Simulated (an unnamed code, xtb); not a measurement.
Final energies of Si(Me)(OMe)3, multiplicity 1 in kcal/mol relative to the start "ligands placed rigidly round Si3: trigonal monopyramidal", each level at its own relaxed geometry (xtb for GFN2-xTB, else the unnamed code in def2-SVP; the unnamed code runs restricted). A star marks a level that ends at another structure (bonds, symmetry or shape) than B3LYP (VWN5). These are local relaxations, not a global search.

The structure taken as zero, at B3LYP (VWN5)/def2-SVP:

```xyz
20

C      0.7232    -0.1400     2.5781
O      0.3848     0.6841     1.4867
Si     0.2923     0.2873    -0.1177
C      1.9128     0.4362    -1.0234
O     -0.7509     1.3544    -0.8338
C     -2.0145     1.7401    -0.3351
O     -0.2957    -1.2728    -0.1389
C     -0.5384    -2.0715    -1.2721
H      0.2994    -1.1542     2.4746
H      1.8202    -0.2325     2.6908
H      0.3275     0.3119     3.5028
H      2.3212     1.4532    -0.9124
H      1.7896     0.2403    -2.1010
H      2.6545    -0.2775    -0.6292
H     -2.7436     0.9099    -0.3814
H     -2.3989     2.5692    -0.9510
H     -1.9500     2.0819     0.7130
H      0.3948    -2.3238    -1.8114
H     -1.2226    -1.5799    -1.9888
H     -1.0057    -3.0165    -0.9499
```
Charge 0, spin multiplicity 1.

Some of these ends are very flat (a mode under 20 cm⁻¹), so their symmetry is not resolved and earns no star.

| start | ends at B3LYP (VWN5) as | GFN2-xTB | PBE | B3LYP (VWN5) |
|---|---|---|---|---|
| square pyramidal with the centre at the apex | same bonds, tetrahedral (C1); against the zero: another conformation, C–O–Si–O torsions 18/47/57/70/101/177° against 36/46/65/68/155/179° | -2.4* | 0.0 | 0.1 |
| ligands placed rigidly round Si3: trigonal monopyramidal | same bonds, tetrahedral (C1) | 0.0 | 0.0 | 0.0 |
| square planar, trans C/O, O/O | same bonds, tetrahedral (Cs); against the zero: another conformation, C–O–Si–C torsions 54/55/180° against 55/87/169° | -0.2 | 1.1 | 1.4 |

* square pyramidal with the centre at the apex, GFN2-xTB: same bonds, tetrahedral (C3); against B3LYP (VWN5): C–Si 1.91 against 1.86 Å; O–Si 1.62 against 1.65/1.66/1.67 Å; C–O–Si–O torsions 56/57/171° against 18/47/57/70/101/177°.
